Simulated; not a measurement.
B3LYP has the VWN-RPA correlation part, as in Gaussian. 

Z-matrix (Å, degrees):
```
Ge
O 1 1.7853
Ge 2 1.7767 1 117.04
O 3 1.7800 2 105.88 1 55.93
O 3 1.7800 2 105.88 1 -55.90
Ge 5 1.7805 3 116.43 2 55.86
O 6 1.7752 5 105.77 3 -55.75
O 6 1.7803 7 105.87 1 -56.04
Ge 8 1.7803 6 116.34 7 55.67
O 9 1.7750 8 105.86 6 -55.66
H 3 1.5179 2 113.13 1 -179.98
H 6 1.5180 7 113.31 1 179.83
H 9 1.5180 10 113.30 1 -179.82
C 1 1.9159 2 115.22 3 179.99
H 14 1.1011 1 106.68 2 59.11
H 14 1.1023 15 107.18 1 114.51
C 14 1.5282 15 112.24 16 122.81
H 17 1.1024 14 109.06 15 175.87
H 17 1.1039 18 105.92 14 117.52
C 17 1.5268 18 109.13 19 117.66
H 20 1.1029 17 108.20 18 -51.81
H 20 1.1046 21 105.76 17 -116.73
C 20 1.5210 21 109.26 22 -118.04
H 23 1.1003 20 111.24 21 55.39
H 23 1.1013 24 107.06 20 -122.79
H 23 1.1021 24 107.56 25 -115.25
```
Charge 0, spin multiplicity 1.

Task: Predict the HOMO, HOMO–LUMO gap, LUMO, total energy and dipole moment from the program with B3LYP-D3(BJ)/def2-SVP // PBE0-D3(BJ)/def2-SVP.

Result: 
```yaml
HOMO: -8.30 eV
HOMO–LUMO gap: 8.05 eV
LUMO: -0.25 eV
total_energy: -8918.0488 Ha
dipole_moment: 1.64 D
```
